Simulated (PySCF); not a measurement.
Isomers of C5H3N3S, one GFN2-xTB conformer each. Single-point energies are computed at PBE0/def2-SVPD (PySCF, gas phase, no added dispersion term), electronic only.

Question: Rank them by PBE0/def2-SVPD energy, lowest first (kcal/mol).
A. `[H]/N=C\C#Cc1ncsn1`
B. `[N:1]#[C:2]/[CH:3]=[CH:4]\[c:5]1[cH:6][n:7][s:8][n:9]1` with C3–C4–C5–C6 0°
C. `[H]/[N:4]=[C:3](\[C:2]#[N:1])[c:5]1[cH:6][n:7][cH:8][s:9]1` with C2–C3–C5–C6 0°
D. `[CH2:1]=[CH:2][c:3]1[n:4][s:5][n:6][c:7]1[C:8]#[N:9]` with C1–C2–C3–N4 0°

Answer: C (0.0), B (6.8), D (11.0), A (34.5).

As drawn, the lowest has a C≡N group, which the highest lacks; the highest has a C≡C bond, which the lowest lacks. GFN2-xTB itself gives, in the same order: 8.3, 0.0, 2.7, 19.6. GFN2-xTB puts N#C/C=C\c1cnsn1 lowest instead; measured from each level's own lowest isomer, the values differ by up to 14.9 kcal/mol ([H]/N=C\C#Cc1ncsn1: 19.6 against 34.5).

Q: Which frontier levels, dipoles and rotational constants go with these structures?

A: 
| SMILES | HOMO (eV, PBE0/def2-SVPD) | LUMO (eV) | dipole (D) | A, B, C (MHz) |
| --- | --- | --- | --- | --- |
| [H]/N=C(\C#N)c1cncs1 | -7.94 | -2.88 | 2.45 | 3033, 1080, 796.5 |
| N#C/C=C\c1cnsn1 | -7.80 | -2.75 | 3.23 | 3918, 880.9, 719.2 |
| C=Cc1nsnc1C#N | -7.78 | -2.67 | 3.41 | 1723, 1550, 816.0 |
| [H]/N=C\C#Cc1ncsn1 | -7.65 | -2.49 | 3.78 | 6055, 583.5, 532.2 |

Run times: 4 timed runs behind this (TDDFT PBE0/def2-SVPD; inputs of 12 atoms) took 24 to 90 s of wall time each, on one thread of various Arm Neoverse and Intel Xeon processors. The hosts were shared with other jobs, which can slow a run.
